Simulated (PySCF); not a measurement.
**Telling isomers of C₄H₅F₃O₃ apart by NMR**

Theory: shieldings: GIAO PBE0/pcSseg-1, geometry: GFN2-xTB, in PySCF 2.14 (equivalent nuclei averaged, one conformer, no relativistic terms, in vacuum).

References, each an isolated molecule treated in the same way: TMS for ¹H and ¹³C. Splittings of carbon signals by F and P are missing where no couplings were computed. Where no couplings were computed, multiplicities follow the n + 1 count of equivalent neighbours, and m marks all less simple cases (inequivalent or close neighbours, rings, F or P nearby). Acid and N–H amide carbonyl carbons lie up to 10 ppm further downfield in solution (hydrogen bonding). Shifts are as computed. Against solution values, carbons near 30 ppm lie about +3 ppm off and those near 130 ppm about +5 ppm. Of 1211 compounds with measured shifts, 218 miss one by over three times the rms of a fit or turn the order of signals round; such compounds aren't used in these exercises. OH and NH positions are gas-phase values without hydrogen bonding to other molecules.

(1) Tabulate the signals of `CO[C@H](C(=O)O)C(F)(F)F`, `O=C(O)CCOC(F)(F)F`, `COC(=O)COC(F)(F)F`, `FC(F)(F)C1OCOCO1` and their relative energies.

(2) What is the quickest way to tell COC(=O)COC(F)(F)F from FC(F)(F)C1OCOCO1?

(3) What is the quickest way to tell O=C(O)CCOC(F)(F)F from COC(=O)COC(F)(F)F?

(4) What is the quickest way to tell CO[C@H](C(=O)O)C(F)(F)F from O=C(O)CCOC(F)(F)F?

Results:

(1) 
| SMILES | carbon types | δC | δH | E rel. (kcal/mol) |
| --- | --- | --- | --- | --- |
| CO[C@H](C(=O)O)C(F)(F)F | 2×C 1×CH 1×CH3 | 167.7, 132.7, 87.7, 61.3 | 6.44 (br s, 1H), 4.18 (m, 1H), 3.77 (s, 3H) | 21.9 |
| O=C(O)CCOC(F)(F)F | 2×C 2×CH2 | 174.6, 130.7, 66.6, 34.7 | 6.33 (br s, 1H), 4.42 (t, 2H), 2.94 (t, 2H) | 0.0 |
| COC(=O)COC(F)(F)F | 2×C 1×CH2 1×CH3 | 173.9, 131.3, 68.2, 54.9 | 4.61 (s, 2H), 4.01 (s, 3H) | 14.4 |
| FC(F)(F)C1OCOCO1 | 1×C 1×CH 2×CH2 | 128.9, 99.4, 95.8 | 5.52 (m, 2H), 5.20 (m, 2H), 5.11 (m, 1H) | 34.2 |

Energies are electronic energies at PBE0/pcSseg-1 on these geometries, without zero-point or thermal terms, each for the one conformer computed, which needn't be the lowest.

(2) Count the carbon signals: 4 against 3. The first has a methyl carbon bonded to O (CH3) at 54.9 ppm, the second an sp3 carbon bearing two oxygens (CH) at 99.4 ppm. Their most deshielded carbons lie at 173.9 and 128.9 ppm. In the proton spectra the most deshielded non-exchanging signals are 4.61 (s, 2H) and 5.52 (m, 2H).

(3) Both give the same number of carbon signals, but DEPT or the intensities differ. The first has an sp3 CH2 α to a carbonyl at 34.7 ppm, the second a methyl carbon bonded to O (CH3) at 54.9 ppm. Their most deshielded carbons lie at 174.6 and 173.9 ppm.

(4) Both give the same number of carbon signals, but DEPT or the intensities differ. The first has an sp3 CH bonded to O, α to a carbonyl at 87.7 ppm, the second an sp3 CH2 bonded to O at 66.6 ppm. Their most deshielded carbons lie at 167.7 and 174.6 ppm.

Run times: 4 timed runs behind this (PBE0/pcSseg-1 NMR shielding; inputs of 15 atoms) took 27 to 84 s of wall time each, on one thread of various AMD EPYC, Arm Neoverse and Intel Xeon processors. The hosts were shared with other jobs.
